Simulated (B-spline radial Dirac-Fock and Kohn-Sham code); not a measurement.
1s emission of Bk³⁺

System: berkelium as Bk³⁺ in the configuration [Rn] 5f8, inside a Watson sphere of charge -3 and radius 2.7 Å (a model of the Madelung potential; inside it an electron's potential energy is raised by 16.0 eV).

Method: independent-particle rates on relativistic LDA orbitals of the hole state (multipoles up to L = 3, Coulomb Auger matrix elements, transition energies from Dirac-Fock). Computed with a radial finite-basis atomic code.

| line | multipole | energy (eV) | width (meV) | share (%) |
| --- | --- | --- | --- | --- |
| K-L1 | M1 | 106282.8 | 193 | 0.172 |
| Kα2 (K-L2) | E1 | 107178.7 | 33900 | 30.2 |
| Kα1 (K-L3) | E1 | 112114.7 | 52900 | 47.2 |
| K-M1 | M1 | 124995.0 | 62.3 | 0.0555 |
| Kβ3 (K-M2) | E1 | 125401.4 | 6080 | 5.42 |
| Kβ1 (K-M3) | E1 | 126563.9 | 12100 | 10.8 |
| Kβ5'' (K-M4) | E2 | 127193.8 | 242 | 0.215 |
| Kβ5' (K-M5) | E2 | 127419.5 | 267 | 0.238 |
| K-N1 | M1 | 129794.0 | 18.6 | 0.0166 |
| Kβ2'' (K-N2) | E1 | 129980.8 | 1540 | 1.38 |
| Kβ2' (K-N3) | E1 | 130294.5 | 3230 | 2.87 |
| K-N4 | E2 | 130589.5 | 74.0 | 0.0659 |
| K-N5 | E2 | 130646.1 | 82.2 | 0.0732 |
| K-O2 | E1 | 131221.4 | 393 | 0.350 |
| K-O3 | E1 | 131299.1 | 818 | 0.729 |
| K-O4 | E2 | 131414.7 | 16.7 | 0.0149 |
| K-O5 | E2 | 131426.5 | 18.3 | 0.0163 |
| K-P2 | E1 | 131519.1 | 71.5 | 0.0637 |
| K-P3 | E1 | 131532.7 | 138 | 0.123 |

The listed lines hold 100.0 % of the radiative rate. The radiative width is 112 eV in the length form and 115 eV in the velocity form; the two differ because the transition energies are not eigenvalue differences of the potential that gave the orbitals. Kα2/Kα1 is 0.641 and Kβ/Kα is 0.290.
